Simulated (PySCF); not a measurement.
## Radial density of Am³⁺ (americium, charge +3)

wB97X-V, [Rn] 5f6, high-spin 7F determinant. Computed with PySCF 2.14 in cc-pVDZ-X2C (9s8p6d4f1g, 100 functions), with scalar relativity by spin-free X2C-1e.

```
r (bohr)  4πr²ρ (e/bohr)  4πr²(ρα − ρβ)
  0.0110           133.9         0.0013
  0.0185           123.1         0.0030
  0.0311           174.8         0.0040
  0.0524           170.4         0.0044
  0.0881           162.0         0.1260
   0.148           150.3         0.8146
   0.249           128.4         1.3260
   0.419           70.23         0.0156
   0.705           40.68         3.9930
    1.19           16.64         4.9890
    1.99           4.985         1.1032
    3.35          0.2045         0.0433
    5.64       0.0005848         0.0003
```

Densities and radii are taken from the X2C orbitals without a picture-change correction, which distorts them close to the nucleus.

Spin-orbit coupling, absent here, splits the open shell strongly.
